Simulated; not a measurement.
Np III, configuration [Rn] 5f5.

Method: Dirac Kohn-Sham, PBEsol, spin-unpolarised, spherical densities, point nucleus; open shells are shared between the two j in proportion to 2j + 1; computed with a radial shooting solver on a logarithmic mesh with Libxc functionals.

Energy parts (eV):
total: -785640.10
kinetic: 970073.07
electron-nucleus: -2034247.39
Hartree: 291628.60
exchange-correlation: -13094.39

Orbitals (lengths in bohr, moments of r in powers of bohr):
| orbital | occ. | eigenvalue (eV) | <r> | small-component weight |
|---|---|---|---|---|
| 1s1/2 | 2 | -118910.3 | 0.01342 | 1.31e-01 |
| 2s1/2 | 2 | -22306.27 | 0.05556 | 3.09e-02 |
| 2p1/2 | 2 | -21512.08 | 0.04494 | 3.10e-02 |
| 2p3/2 | 4 | -17471.95 | 0.05531 | 2.61e-02 |
| 3s1/2 | 2 | -5657.388 | 0.1448 | 1.06e-02 |
| 3p1/2 | 2 | -5297.529 | 0.1359 | 1.06e-02 |
| 3p3/2 | 4 | -4363.953 | 0.1546 | 9.12e-03 |
| 3d3/2 | 4 | -3798.585 | 0.1332 | 9.02e-03 |
| 3d5/2 | 6 | -3610.383 | 0.1387 | 8.66e-03 |
| 4s1/2 | 2 | -1457.689 | 0.3144 | 3.87e-03 |
| 4p1/2 | 2 | -1295.318 | 0.3126 | 3.77e-03 |
| 4p3/2 | 4 | -1050.503 | 0.3495 | 3.21e-03 |
| 4d3/2 | 4 | -793.2650 | 0.3457 | 3.00e-03 |
| 4d5/2 | 6 | -748.4187 | 0.3567 | 2.86e-03 |
| 4f5/2 | 6 | -410.0535 | 0.3449 | 2.52e-03 |
| 4f7/2 | 8 | -398.2569 | 0.3503 | 2.47e-03 |
| 5s1/2 | 2 | -333.0424 | 0.6534 | 1.26e-03 |
| 5p1/2 | 2 | -269.5533 | 0.6792 | 1.16e-03 |
| 5p3/2 | 4 | -210.7841 | 0.7589 | 9.66e-04 |
| 5d3/2 | 4 | -118.2402 | 0.8489 | 7.69e-04 |
| 5d5/2 | 6 | -109.5418 | 0.8773 | 7.25e-04 |
| 6s1/2 | 2 | -60.0720 | 1.452 | 2.99e-04 |
| 6p1/2 | 2 | -41.9475 | 1.627 | 2.36e-04 |
| 6p3/2 | 4 | -32.6831 | 1.869 | 1.78e-04 |
| 5f5/2 | 2.14286 | -14.7172 | 1.435 | 3.09e-04 |
| 5f7/2 | 2.85714 | -13.8155 | 1.484 | 2.93e-04 |

The highest occupied level is 5f7/2 at -13.816 eV. Summed over all electrons, <r^2> = 57.75 bohr^2, which gives a Langevin (diamagnetic) susceptibility term of -45.7 x 10^-6 cm^3/mol. For comparison, the ionisation energy in NIST's Atomic Spectra Database is 19.7 eV (semi-empirical). In exact Kohn-Sham theory the highest level is minus the ionisation energy, but local and semilocal functionals leave it too shallow, through self-interaction and a potential that decays too fast; potentials with the right tail come closer. The density falls to 0.001 e/bohr^3 at r = 3.81 bohr.

Beside tabulated values, note that spin-unpolarised runs miss the spin-polarisation part of the exchange energy of open shells.

The run behind this took 0.29 s of wall time on one thread (processor not recorded).
